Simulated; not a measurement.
`S=C[SiH2]Br` + H₂O → `O[SiH2]C=S` + HBr at 400 K and 1 bar (formal hydrolysis of the Si–Br bond).

Program: an electronic-structure code. Geometries: PBE0-D4/def2-TZVP. ΔE: electronic, gas phase. CCSD(T)/CBS is the MP2 limit (def2-TZVPP, def2-QZVPP) plus CCSD(T) − MP2 in def2-TZVPP, frozen cores. This one scheme is used for every species. For Br outer-core shells are correlated without core-valence functions, which leaves a few kJ/mol of doubt a bond. Scalar relativity is left out up to krypton. One conformer a species, not always the lowest.

```tsv
species	CCSD(T)/CBS energy (Eh)	H − E (kJ/mol)	S (J/(mol·K))
`S=C[SiH2]Br`	-3300.04247	118.0	374.8
H₂O	-76.37941	69.8	198.6
`O[SiH2]C=S`	-802.50269	152.5	344.9
HBr	-2573.91920	27.6	207.2
```

H − E and S are ideal-gas, rigid-rotor, harmonic terms from PBE0-D4/def2-TZVP, for one conformer and one mirror image of each species. 1 Eh = 2625.50 kJ/mol, R = 8.31446 J/(mol·K).

Problem. By hand: ΔE, ΔH, ΔS and ΔG.

Solution. ΔE = (-802.50269) + (-2573.91920) − (-3300.04247) − (-76.37941) = -0.00001 Eh = 0.0 kJ/mol. Δ(H − E) = 152.5 + 27.6 − 118.0 − 69.8 = -7.7, so ΔH = -7.7 kJ/mol. ΔS = 344.9 + 207.2 − 374.8 − 198.6 = -21.3 J/(mol·K). ΔG = -7.7 − 400 × (-21.3)/1000 = 0.8 kJ/mol.

Problem. By hand: the equilibrium constant, and the temperature at which ΔG would vanish if ΔH and ΔS stayed fixed.

Solution. log₁₀ K = −ΔG/(RT ln 10) = -0.1. ΔG = 0 at ΔH/ΔS = 362 K, though so small a ΔH makes that figure unsure.

TΔS isn't small against ΔH here. The sign of ΔG lies within the doubt. A doubt of 5 kJ/mol in ΔE shifts log₁₀ K by 0.7 here. Other conformers and mirror images would add mixing entropy, several J/(mol·K) or more a flexible species. Modes under 60 cm⁻¹, often nearly free rotors, make the harmonic entropy too high. These are equilibria of isolated gas molecules and say nothing of rates. Largest T1 diagnostic: 0.015 (customary marks: 0.02 for closed shells, 0.045 for open ones).

Wall-clock times of runs on species here (2 to 8 atoms): PBE0-D4/def2-TZVPP single point (4 runs), 0.2 to 5.5 s each; CCSD(T)/def2-QZVPP single point (2 runs), 1.4 to 6.5 s each; PBE0-D4/def2-TZVP relaxation (4 runs), 0.8 to 42 s each; MP2/def2-QZVPP single point (2 runs), 30 to 38 s each; CCSD(T)/def2-TZVPP single point (4 runs), 0.3 s to 2.4 min each; PBE0-D4/def2-TZVP vibrational analysis (4 runs), 0.8 s to 3 min each. They ran on 2 threads of AMD EPYC 7R13 or Arm Neoverse V1 (where recorded). Some hosts were shared, and the program was a development build.
